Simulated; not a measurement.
Consider the ligand exchange at a Ge–N bond: `C[N]([GeH3])c1ccccc1` + `[NH2][GeH3]` → `[GeH3][NH][GeH3]` + `CNc1ccccc1`.

Computed with an electronic-structure code on PBE0-D4/def2-TZVP structures; ΔE is electronic, products minus reactants. CCSD(T)/CBS adds triple-zeta CCSD(T) − MP2 to the extrapolated MP2 energy (def2 sets, frozen cores). For Ge outer-core shells are correlated without core-valence functions, which leaves a few kJ/mol of doubt a bond. Scalar relativity is left out up to krypton. Each species was taken in one conformer, which may not be the lowest.

`C[N]([GeH3])c1ccccc1`:

```xyz
20

C     0.820   -0.956    2.010
N     0.934   -0.590    0.619
Ge    2.481   -0.982   -0.312
C    -0.132    0.052    0.017
C    -1.306    0.352    0.722
C    -2.362    0.996    0.098
C    -2.293    1.363   -1.236
C    -1.134    1.071   -1.943
C    -0.074    0.430   -1.333
H    -0.014   -1.648    2.182
H     0.667   -0.079    2.651
H     1.733   -1.451    2.338
H     2.175   -1.911   -1.501
H     3.384   -1.683    0.711
H     3.138    0.307   -0.834
H    -1.401    0.082    1.765
H    -3.256    1.213    0.673
H    -3.122    1.867   -1.716
H    -1.052    1.347   -2.988
H     0.813    0.220   -1.921
```

`[NH2][GeH3]`:

```xyz
7

N     0.567    0.945   -0.368
Ge   -0.483   -0.463    0.189
H     1.184    1.300    0.350
H     1.126    0.735   -1.184
H    -1.384   -0.843   -0.997
H     0.307   -1.717    0.635
H    -1.317    0.043    1.375
```

`[GeH3][NH][GeH3]`:

Cartesian coordinates in Å:
```
Ge 1.410 -0.591 -0.553
N 0.271 0.690 0.106
Ge -1.514 0.405 0.433
H 1.813 -1.646 0.504
H 2.680 0.113 -1.060
H 0.665 -1.290 -1.700
H 0.708 1.331 0.754
H -1.771 -0.425 1.713
H -2.064 -0.360 -0.780
H -2.197 1.774 0.584
```

`CNc1ccccc1`:

```xyz
17

C    -1.238    1.514   -1.770
N     0.046    1.267   -1.177
C     0.220    0.299   -0.213
C    -0.860   -0.289    0.451
C    -0.643   -1.229    1.447
C     0.640   -1.613    1.801
C     1.717   -1.037    1.138
C     1.515   -0.096    0.148
H    -1.934    1.922   -1.032
H    -1.127    2.258   -2.559
H    -1.696    0.613   -2.204
H     0.835    1.395   -1.787
H    -1.874   -0.012    0.191
H    -1.497   -1.669    1.949
H     0.801   -2.350    2.578
H     2.730   -1.325    1.396
H     2.365    0.352   -0.357
```

```tsv
level	ΔE (kcal/mol)
CCSD/def2-TZVPP	-1.7
MP2/CBS(def2)	-0.3
```

Question: What does CCSD(T)/CBS give? (An estimate is asked.)

Answer: the program gave: -1.1 kcal/mol. The listed levels differ from it by -0.6, 0.8 kcal/mol.

Largest T1 diagnostic among the species: 0.012.

In def2-TZVPP, CCSD(T) changes the Hartree–Fock value by +4.9 kcal/mol (the triples alone add +0.8 kcal/mol) and MP2 changes it by +5.7 kcal/mol. Leaving LDA and LC-ωPBE aside and taking each functional with its dispersion term where it has one, the values, not all of them listed here, spread over 1.9 kcal/mol, from BHLYP-D4 to revPBE-D4. LDA lies +1.9 kcal/mol from PBE without D4. At CCSD(T), def2-SVP lies −1.3 kcal/mol from the extrapolated value and def2-TZVPP +0.1 kcal/mol.

CCSD(T)/CBS has its own doubt, a few kJ/mol and more with outer-core shells, so smaller differences from it don't rank the levels.

Wall-clock times of runs on species here (7 to 20 atoms): revPBE-D4/def2-TZVPP single point (4 runs), 1.1 to 4.7 s each on 2 to 4 threads, plus one NVIDIA H100 GPU for 2 of the runs; PBE0-D4/def2-TZVPP single point (4 runs), 1.4 to 4.2 s each on 2 to 4 threads, plus one NVIDIA H100 GPU for 2 of the runs; BHLYP-D4/def2-TZVPP single point (4 runs), 1.4 to 3.7 s each on 2 to 4 threads, plus one NVIDIA H100 GPU for 2 of the runs; LC-wPBE/def2-TZVPP single point (2 runs), 3.5 to 5.5 s each on one NVIDIA H100 GPU, with 2 to 4 threads; PBE0-D4/def2-TZVP relaxation (4 runs), 9 to 18 s each on 2 to 4 threads, plus one NVIDIA H100 GPU for 2 of the runs; PBE0-D4/def2-TZVP vibrational analysis (2 runs), 38 to 94 s each on 2 to 4 threads. The processor was AMD EPYC 7R13 (where recorded). Some hosts and some GPUs were shared with other jobs. The program was a development build.
